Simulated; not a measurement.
All-electron atom: the astatine ion At4+ in [Hg] 6p1. All-electron calculation, scalar-relativistic Kohn-Sham, LDA (Slater exchange, VWN5 correlation), spin-polarised, spherical densities, finite nucleus; open shells are filled with parallel spins first (spin-orbit coupling, left out, can overturn this in heavy ions); Fermi nuclear charge, rms radius 5.5391 fm. Program: a radial shooting solver on a logarithmic mesh with Libxc functionals.

Normalised radial functions P(r) = r R(r), r in bohr:

r,5d down,6s down
0.0009223,0.0000,0.0441
0.001432,0.0000,0.0591
0.002241,0.0001,0.0770
0.003508,0.0004,0.0950
0.005447,0.0014,0.1062
0.008526,0.0044,0.0983
0.01334,0.0137,0.0528
0.02072,0.0394,-0.0376
0.03243,0.1040,-0.1407
0.05076,0.2297,-0.1398
0.07882,0.3724,0.0565
0.1234,0.3260,0.2303
0.1931,-0.1379,-0.0506
0.2998,-0.5704,-0.3178
0.4692,-0.0933,0.2125
0.7345,0.8747,0.4052
1.14,1.0146,-0.4723
1.785,0.4547,-0.8815
2.794,0.0762,-0.3789
4.338,0.0034,-0.0431
6.789,0.0000,-0.0007

5d down: eigenvalue -81.423 eV, 2 radial nodes at r = 0.174, 0.490 bohr, <r> = 1.11 bohr, 90 % of the charge inside 1.64 bohr. 6s down: eigenvalue -57.933 eV, 5 radial nodes at r = 0.0176, 0.0715, 0.184, 0.410, 0.926 bohr, <r> = 1.80 bohr, 90 % of the charge inside 2.56 bohr.

Time and hardware: the run behind this needed 0.3 s on one thread (processor not recorded).
